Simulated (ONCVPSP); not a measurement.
**Plane-wave convergence, ONCV potential for neodymium (Nd)**

neodymium, optimised norm-conserving Vanderbilt (ONCV), made with ONCVPSP 4.0.1 (LDA (Perdew-Wang 92), fully relativistic). Core [Kr] 4d10 4f3, reference 5s2 5p6 5d1 6s2. Waves: 5s+6s: rc 2.40 bohr, ncon 3, nbas 7, qcut 6.5 1/bohr, 2 projectors; 5p: rc 1.85 bohr, ncon 4, nbas 8, qcut 4.6 1/bohr, 2 projectors, debl 3.6 Ha; 5d: rc 3.75 bohr, ncon 4, nbas 9, qcut 3.9 1/bohr, 2 projectors, debl 2.3 Ha; f scattering state at 0.2 Ha: rc 3.60 bohr, ncon 3, nbas 6, qcut 3.5 1/bohr, 2 projectors, debl 2.1 Ha. Local part: polynomial inside 1.60 bohr (lpopt 5, dvloc0 0 Ha). Core correction: none.

Open shells are filled in proportion to 2j + 1.

Task: For each optimised wave give the share of its norm inside rc, the residual kinetic energy above qcut (Ha) and the cutoffs (Ha) for errors of 10, 1, 0.1 and 0.01 mHa per electron.

Result:

```tsv
wave	norm inside rc	residual KE	10 mHa	1 mHa	0.1 mHa	0.01 mHa
5s	0.961	1.5e-08	9.2	12.3	14.8	16.8
6s	0.077	5.5e-09	6.7	10.7	13.5	15.9
5p j=3/2	0.637	2.2e-03	5.1	18.6	56.0	65.4
p projector 2 j=3/2	0.106	1.1e-02	10.6	24.8	67.3	78.7
5p j=1/2	0.696	2.0e-03	4.9	18.4	56.2	65.7
p projector 2 j=1/2	0.116	9.9e-03	10.5	26.2	69.5	80.2
5d j=5/2	0.784	1.2e-06	3.9	5.1	6.2	7.0
d projector 2 j=5/2	0.185	2.7e-04	5.7	7.0	9.7	25.6
5d j=3/2	0.802	1.4e-06	4.0	5.2	6.2	7.1
d projector 2 j=3/2	0.186	3.0e-04	5.7	7.0	10.2	25.9
f projector 1 j=7/2	0.097	6.0e-06	1.1	3.2	4.7	5.8
f projector 2 j=7/2	0.274	7.0e-03	5.8	13.9	22.2	43.7
f projector 1 j=5/2	0.098	5.2e-06	1.1	3.1	4.6	5.8
f projector 2 j=5/2	0.275	6.9e-03	5.8	13.8	22.0	43.1
```

The occupied waves need 19 Ha and 56 Ha for 1 and 0.1 mHa. Note: no bound ghost flagged; GHOST(+) flagged for s at 70.8 eV, p3/2 at 211.1 eV.

Time and hardware: the ONCVPSP run behind this took 12 s of wall time on one thread (processor not recorded).
